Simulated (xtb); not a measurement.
xtb input (GFN2-xTB):

```bash
xtb mol.xyz --gfn 2 --ohess tight --chrg 1 --uhf 1
```
mol.xyz:
```
4

F     -0.79629331    -1.21394183    -0.27504120
As    -0.00910175     0.03267116     0.69509577
F      1.40431754    -0.14000719    -0.27934411
F     -0.62106758     1.32289898    -0.22723763
```

End of the output:

```
   ------------------------------------------------------------------------
    298.15    0.614564E-02    0.108168E-01    0.341408E-01   -0.233239E-01
   ------------------------------------------------------------------------

         :::::::::::::::::::::::::::::::::::::::::::::::::::::
         ::                  THERMODYNAMIC                  ::
         :::::::::::::::::::::::::::::::::::::::::::::::::::::
         :: total free energy         -16.012166441748 Eh   ::
         ::.................................................::
         :: total energy              -15.988842517179 Eh   ::
         :: zero point energy           0.004671205822 Eh   ::
         :: G(RRHO) w/o ZPVE           -0.027995130391 Eh   ::
         :: G(RRHO) contrib.           -0.023323924569 Eh   ::
         :::::::::::::::::::::::::::::::::::::::::::::::::::::

optimized geometry written to: xtbopt.xyz

           -------------------------------------------------
          | TOTAL ENERGY              -15.988842517179 Eh   |
          | TOTAL ENTHALPY            -15.978025675316 Eh   |
          | TOTAL FREE ENERGY         -16.012166441748 Eh   |
          | GRADIENT NORM               0.000046870591 Eh/α |
          | HOMO-LUMO GAP               7.769729666970 eV   |
           -------------------------------------------------

------------------------------------------------------------------------
------------------------------------------------------------------------
 total:
 SCF:
 ANC optimizer:
 analytical hessian:
```
